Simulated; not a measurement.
Born–Oppenheimer molecular dynamics of C2H2ClIOSi (8 atoms, charge 0, multiplicity 1). It starts at the highest image of a converged band, a first-order saddle point between two minima.

All numbers below come from RKS revPBE-D4/def2-SVP.

* ensemble: NVE (velocity Verlet)
* time step: 0.5 fs
* steps asked: 200
* starting velocities drawn for: 300 K
* seed: 5772

First frame:

```xyz
8
Properties=species:S:1:pos:R:3
Cl -2.168 -1.376 -0.482
C -0.663 -0.633 -0.118
C -0.072 0.414 -0.780
I -0.815 1.587 -2.373
O 1.087 0.812 -0.150
Si 0.461 -0.452 1.387
H 1.452 -1.601 1.423
H 0.811 1.192 1.038
```

(1) How far do the bonds stretch over the last three quarters of this one trajectory? (Pairs bonded in most of those frames.)

Results:

(1) 
```tsv
bond	mean (Å)	spread (Å)	shortest	longest
Cl1–C2	1.732	0.036	1.68	1.80
C2–C3	1.381	0.020	1.35	1.42
C2–Si6	1.860	0.064	1.75	1.95
C3–I4	2.125	0.045	2.00	2.20
C3–O5	1.353	0.054	1.26	1.42
C3–Si6	2.255	0.049	2.21	2.42
O5–Si6	1.985	0.222	1.59	2.27
Si6–H7	1.544	0.067	1.42	1.67
Si6–H8	1.565	0.099	1.38	1.73
```

Mean temperature of the second half: 1509 K. The conserved energy stayed within 0.22 meV per atom of its start (net change -0.17 meV per atom), so the integration is sound. The system heated up, since it started high on the potential surface and ran downhill. A run of 0.1 ps of so small a system gives no equilibrium averages. The orbitals stay closed-shell, which can raise the energy where a bond breaks towards radicals; this wasn't checked here.

The run took 15 min on 2 threads of Arm Neoverse N1, on a shared host, peak memory 0.17 GiB.
